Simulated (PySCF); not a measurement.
# Core levels of [InI4]- (SMILES [I][In-]([I])([I])[I])

Geometry:
```json
{"atom": "In1", "x (Å)": "-0.001", "y (Å)": "0.001", "z (Å)": "-0.001"}
{"atom": "I2", "x (Å)": "0.011", "y (Å)": "-0.017", "z (Å)": "2.751"}
{"atom": "I3", "x (Å)": "2.592", "y (Å)": "0.010", "z (Å)": "-0.927"}
{"atom": "I4", "x (Å)": "-1.306", "y (Å)": "2.250", "z (Å)": "-0.898"}
{"atom": "I5", "x (Å)": "-1.296", "y (Å)": "-2.244", "z (Å)": "-0.925"}
```

Total charge -1.

Calculated values (PySCF 2.14 with density-fitted X2C routines): core levels, PBE/pcJ-1 (dyall-v2z on I, dyall-v2z on In), isolated molecule, Gaussian nuclear model, structure from GFN2-xTB. The geometry comes from tight binding, so the shape of the complex may be an artefact.

Spinor energies are not binding energies: they lack relaxation and carry the functional's self-interaction error, while the splittings of deep shells compare well with spectra.

Q: List the spinor energies −ε of I2 between 25 eV and 9 keV with their spin–orbit splittings (two-component X2C with spin–orbit coupling (screened-nuclear two-electron part)).

A: 
```csv
shell,−ε (eV),splitting (eV)
2s,5081.0,
2p1/2,4766.0,296.96
2p3/2,4469.1,
3s,1021.9,
3p1/2,892.0,56.07
3p3/2,835.9,
3d3/2,607.2,11.63
3d5/2,595.6,
4s,175.48,
4p1/2,130.16,10.94
4p3/2,119.23,
4d3/2,46.47,1.71
4d5/2,44.76,
```

Q: List the spinor energies −ε of In1 between 25 eV and 9 keV with their spin–orbit splittings (spin–orbit X2C-1e with SNSO screening).

A: 
| shell | −ε (eV) | splitting (eV) |
| --- | --- | --- |
| 2s | 4145.3 |  |
| 2p1/2 | 3864.8 | 209.54 |
| 2p3/2 | 3655.3 |  |
| 3s | 784.5 |  |
| 3p1/2 | 671.5 | 37.99 |
| 3p3/2 | 633.5 |  |
| 3d3/2 | 433.9 | 7.66 |
| 3d5/2 | 426.3 |  |
| 4s | 116.72 |  |
| 4p1/2 | 79.86 | 6.64 |
| 4p3/2 | 73.22 |  |

Q: What binding energies does ΔSCF with one localised hole give?

A: 
| atom | line | binding energy (eV) | −ε less binding energy (eV) | partner line (eV) |
| --- | --- | --- | --- | --- |
| I2 | 3d5/2 | 617.74 | -22.13 | 3d3/2 629.37 |
| In1 | 3d5/2 | 444.57 | -18.30 | 3d3/2 452.23 |

−ε falls short of the binding energy where the functional's self-interaction lifts the orbital by more than relaxation lowers the ion. The partner line adds the orbital splitting. Absolute values are off by a few eV, shifts between compounds are better.

Run time: the PySCF run behind this (5 atoms in its input) needed 3 min of wall time on 2 threads of Intel Xeon Platinum 8223CL, with a peak memory of 3.3 GiB. The host was shared with other jobs.
